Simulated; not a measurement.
`C[Si](O)(F)S` → `OF` + `C[Si]S` at 700 K and 1 bar (silylene formation by 1,1-elimination).

Program: an electronic-structure code. Geometries: PBE0-D4/def2-TZVP. ΔE: electronic, gas phase. CCSD(T)/CBS is the MP2 limit (def2-TZVPP, def2-QZVPP) plus CCSD(T) − MP2 in def2-TZVPP, frozen cores. This one scheme is used for every species. One conformer a species, not always the lowest.

| species | CCSD(T)/CBS energy (Eh) | H − E (kJ/mol) | S (J/(mol·K)) |
| --- | --- | --- | --- |
| `C[Si](O)(F)S` | -903.05804 | 250.8 | 485.5 |
| `OF` | -175.42775 | 63.3 | 259.3 |
| `C[Si]S` | -727.30578 | 174.5 | 383.2 |

H − E and S are ideal-gas, rigid-rotor, harmonic terms from PBE0-D4/def2-TZVP, for one conformer and one mirror image of each species. 1 Eh = 2625.50 kJ/mol, R = 8.31446 J/(mol·K).

**Question.** By hand: ΔE, ΔH, ΔS and ΔG.

**Answer.** ΔE = (-175.42775) + (-727.30578) − (-903.05804) = 0.32451 Eh = 852.0 kJ/mol. Δ(H − E) = 63.3 + 174.5 − 250.8 = -13.0, so ΔH = 839.0 kJ/mol. ΔS = 259.3 + 383.2 − 485.5 = 157.0 J/(mol·K). ΔG = 839.0 − 700 × (157.0)/1000 = 729.1 kJ/mol.

**Question.** By hand: the equilibrium constant, and the temperature at which ΔG would vanish if ΔH and ΔS stayed fixed.

**Answer.** log₁₀ K = −ΔG/(RT ln 10) = -54.4. ΔG = 0 at ΔH/ΔS = 5344 K, far beyond where these terms or the molecules hold.

The number of gas molecules changes by +1, which sets the sign of ΔS. A doubt of 5 kJ/mol in ΔE shifts log₁₀ K by 0.4 here. Other conformers and mirror images would add mixing entropy, several J/(mol·K) or more a flexible species. These are equilibria of isolated gas molecules and say nothing of rates. Largest T1 diagnostic: 0.014 (customary marks: 0.02 for closed shells, 0.045 for open ones).

Wall-clock times of runs on species here (3 to 10 atoms): PBE0-D4/def2-TZVPP single point (3 runs), 0.3 to 3.1 s each; MP2/def2-QZVPP single point (2 runs), 16 to 20 s each; CCSD(T)/def2-TZVPP single point (3 runs), 1 s to 2.5 min each; PBE0-D4/def2-TZVP vibrational analysis (3 runs), 3.3 s to 2.2 min each. They ran on 2 to 4 threads of AMD EPYC 7R13 or Arm Neoverse V1 (where recorded). Some hosts were shared, so the times are rough. The program was a development build.
